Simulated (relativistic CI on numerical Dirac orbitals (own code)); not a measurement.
# Slater and spin-orbit integrals, Pa V

Computed by Dirac-Coulomb-Breit CI, orbitals from a KLI potential per configuration, model QED, valence Slater integrals scaled by 0.85, P86 correlation energy added to each configuration (own radial code, finite nucleus).

Slater integrals F^k, G^k are unscaled and averaged over j, outside the closed core [Xe] 4f14 5d10 6s2; ζ comes from projecting the Hamiltonian with its Breit term on Σ l·s of the shell.

- 5f6p⁶: ζ(5f) = 1565.1 cm⁻¹; <r>(5f) = 1.407, <r^2>(5f) = 2.357 (bohr units).
- 6p⁶6d: ζ(6d) = 2489 cm⁻¹; <r>(6d) = 2.353, <r^2>(6d) = 6.208 (bohr units).
- 5f6p⁵6d: ζ(5f) = 1591.7, F^2(5f,6p) = 58155, G^2(5f,6p) = 41717, G^4(5f,6p) = 30602, ζ(6p) = 50301, F^2(5f,6d) = 37742, F^4(5f,6d) = 21422, G^1(5f,6d) = 23103, G^3(5f,6d) = 17868, G^5(5f,6d) = 13656, F^2(6p,6d) = 46401, G^1(6p,6d) = 50393, G^3(6p,6d) = 32221, ζ(6d) = 2470.6 cm⁻¹; <r>(5f) = 1.385, <r^2>(5f) = 2.277, <r>(6p) = 1.757, <r^2>(6p) = 3.451, <r>(6d) = 2.382, <r^2>(6d) = 6.362 (bohr units).

In this model ζ of a weakly bound d, f or g electron outside closed shells comes out too small, for d by up to a factor of two or three and at times with the wrong sign; that of an outer p electron is too small as well.

Averages of the first 10 configurations, taken without configuration mixing, which lowers the lowest level and can move excited configurations by several eV; other configurations of the list can lie among them:

| Configuration | Parity | States | Average energy above the lowest level (eV) |
| --- | --- | --- | --- |
| 5f6p⁶ | odd | 14 | 0.5 |
| 6p⁶6d | even | 10 | 6.3 |
| 6p⁶7s | even | 2 | 9.9 |
| 5f6p⁵6d | even | 840 | 26.5 |
| 6p⁶7p | odd | 6 | 16.8 |
| 6p⁶5g | even | 18 | 31.1 |
| 5f²6p⁵ | odd | 546 | 21.8 |
| 6p⁶7d | even | 10 | 24.7 |
| 6p⁶8s | even | 2 | 25.1 |
| 6p⁶6f | odd | 14 | 25.1 |

Time and hardware: the calculation behind this took 2.2 s of wall time on one thread of Intel Xeon Platinum 8375C (Ice Lake). The host was shared with other jobs, which can slow a run.
